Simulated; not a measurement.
Correlation energies from several functionals, in hartree. Species: Hf4+ [Xe] 4f14; Ag [Kr] 4d10 5s1. All-electron calculation, non-relativistic Kohn-Sham, LDA (Slater exchange, Perdew-Wang correlation), spin-polarised, spherical densities, point nucleus. Program: a radial shooting solver on a logarithmic mesh with Libxc functionals. Every spin shell is full or empty, so the densities are truly spherical. Functionals are evaluated on that one density, not self-consistently.

functional     Hf4+       Ag
PW92        -7.1720  -4.4411
VWN5        -7.2021  -4.4608
PZ          -7.1764  -4.4386
Wigner      -3.7061  -2.4924
Chachiyo    -7.0930  -4.3808
PBE         -4.1578  -2.4714
PBEsol      -4.6644  -2.7997
LYP         -3.7322  -2.3654
PW91        -4.4726  -2.6694
AM05        -6.7449  -4.1324
OP (B88)    -3.6661  -2.2946
revTPSS     -4.1916  -2.5033
SCAN        -4.2053  -2.4770
r2SCAN      -4.2214  -2.4910
B95         -5.1870  -2.9947

Cost: of two timed runs behind this, the shorter took 0.26 s of wall time and the longer 0.32 s, on one thread (processor not recorded).
